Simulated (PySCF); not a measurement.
Choosing a molecule for a target property.

Each SMILES stands for a single optimised conformer of the isolated species, non-relativistic unless stated; the electronic structure was computed with PySCF and density fitting.

The conformers computed, where there is a choice (atom-mapped SMILES and torsion angles):
- `[CH3:1][O:2][C:3](=[O:4])[O:5][CH:6]1[CH2:7][CH2:8][CH2:9]1`: C1–O2–C3–O4 1°, O2–C3–O5–C6 -179°, C3–O5–C6–C7 -125°
- `[CH2:1]=[CH:2][CH2:3]/[C:4]([C:5]#[N:6])=[N:7]/[SiH2:8][CH:9]=[O:10]`: C1–C2–C3–C4 -116°, C2–C3–C4–C5 -59°, C4–N7–Si8–C9 -124°, N7–Si8–C9–O10 154°
- `[CH:1]#[C:2][C:3]#[C:4][C@@H:5]([F:6])[C:7]([F:8])([F:9])[F:10]`: C4–C5–C7–F8 61°
- `[CH3:1][O:2][C@@H:3]([CH3:4])[CH2:5][C:6](=[O:7])[CH:8]=[O:9]`: C1–O2–C3–C4 74°, O2–C3–C5–C6 163°, C3–C5–C6–O7 4°, C5–C6–C8–O9 3°
- `[CH2:1]=[C:2]([Cl:3])[SiH2:4][O:5][SiH2:6][SiH2:7][CH3:8]`: C1–C2–Si4–O5 -125°, O5–Si6–Si7–C8 -169°
- `[N:1]#[C:2][C:3]1=[CH:4][C:5]([CH2:6][Cl:7])=[C:8]([F:9])[CH2:10][CH:11]=[CH:12]1`: C4–C5–C6–Cl7 -65°
- `[CH3:1][CH2:2][C@@H:3]([CH3:4])[P+:5]1([CH3:6])[CH:7]=[CH:8]1`: C1–C2–C3–C4 -178°, C2–C3–P5–C6 107°
- `[CH3:1][CH2:2][C@H:3]([CH3:4])[F:5]`: C1–C2–C3–C4 -177°

**Question.** Wanted: HOMO–LUMO gap between 4.6 eV and 5 eV (PBE0/pcSseg-1) and dipole moment below 4.3 D (PBE0/pcSseg-1), at GFN2-xTB geometries. Which candidate meets both?
A. `C#CC#C[C@@H](F)C(F)(F)F`
B. `N#CC1=CC(CCl)=C(F)CC=C1`
C. `C=CC/C(C#N)=N/[SiH2]C=O`
D. `CO[C@@H](C)CC(=O)C=O`
E. `C[SiH2][SiH2]O[SiH2]C(Cl)=C`
F. `C(OC1CCC1)(=O)OC`

**Answer.** D. Computed values:
```csv
species,HOMO–LUMO gap,dipole moment
C=CC/C(C#N)=N/[SiH2]C=O,4.51 eV,3.89 D
CO[C@@H](C)CC(=O)C=O,4.69 eV,1.47 D
N#CC1=CC(CCl)=C(F)CC=C1,5.19 eV,4.75 D
C#CC#C[C@@H](F)C(F)(F)F,6.39 eV,2.49 D
C[SiH2][SiH2]O[SiH2]C(Cl)=C,6.86 eV,0.96 D
C(OC1CCC1)(=O)OC,9.62 eV,0.52 D
```

**Question.** Wanted: smallest rotational constant above 2 GHz (GFN2-xTB) and HOMO energy below -7.6 eV (PBE0/pcSseg-1), at GFN2-xTB geometries. Which candidate meets both?
A. `COC(=O)OC1CCC1`
B. `C(C)[C@@H](F)C`
C. `C#CC#C[C@@H](F)C(F)(F)F`
D. `C=CC/C(C#N)=N/[SiH2]C=O`
E. `[C@H](CC)(C)[P+]1(C=C1)C`

**Answer.** B. Computed values:
```csv
species,smallest rotational constant,HOMO energy
C=CC/C(C#N)=N/[SiH2]C=O,0.461 GHz,-7.09 eV
C#CC#C[C@@H](F)C(F)(F)F,0.605 GHz,-8.05 eV
COC(=O)OC1CCC1,0.750 GHz,-8.30 eV
[C@H](CC)(C)[P+]1(C=C1)C,1.187 GHz,-13.20 eV
C(C)[C@@H](F)C,2.698 GHz,-8.96 eV
```

Cost: 8 timed runs behind this (PBE0/pcSseg-1 NMR shielding; inputs of 12 to 22 atoms) took 8.7 s to 2 min of wall time each (median 50 s), on one thread of various AMD EPYC, Arm Neoverse and Intel Xeon processors (where recorded). Some hosts were shared with other jobs, which can slow a run.
